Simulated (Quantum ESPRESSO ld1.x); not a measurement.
The numbers below are computed, except where a source is named.
Li III, 1 electrons, occupied as 1s1.

Level of theory: scalar-relativistic Kohn-Sham, LDA (Slater exchange, Perdew-Zunger correlation), spin-polarised, spherical densities, point nucleus; open shells are filled with parallel spins first (ld1.x of Quantum ESPRESSO 7.5).

Energy parts (eV):
| part | energy |
|---|---|
| total | -119.81 |
| kinetic | 119.23 |
| electron-nucleus | -241.66 |
| Hartree | 25.08 |
| exchange-correlation | -22.45 |

Orbitals (lengths in bohr, moments of r in powers of bohr; <r^-3> diverges for s and p1/2):
| orbital | occ. | eigenvalue (eV) | <r^4> | <r^2> | <r^-3> | <r> |
|---|---|---|---|---|---|---|
| 1s up | 1 | -102.012 | 0.3085 | 0.3482 | - | 0.5097 |
| 1s down | 0 | -79.6218 | 0.5152 | 0.4437 | - | 0.5723 |

The highest occupied level is 1s up at -102.01 eV. Spin moment in Bohr magnetons: 1. For comparison, the ionisation energy in NIST's Atomic Spectra Database is 122.45 eV (theoretical). In exact Kohn-Sham theory the highest level is minus the ionisation energy, but local and semilocal functionals leave it too shallow, through self-interaction and a potential that decays too fast; potentials with the right tail come closer. The density falls to 0.001 e/bohr^3 at r = 1.54 bohr. Summed over all electrons, <r^2> = 0.3482 bohr^2, which gives a Langevin (diamagnetic) susceptibility term of -0.276 x 10^-6 cm^3/mol.

The calculation behind this took 0.57 s on one thread (processor not recorded).
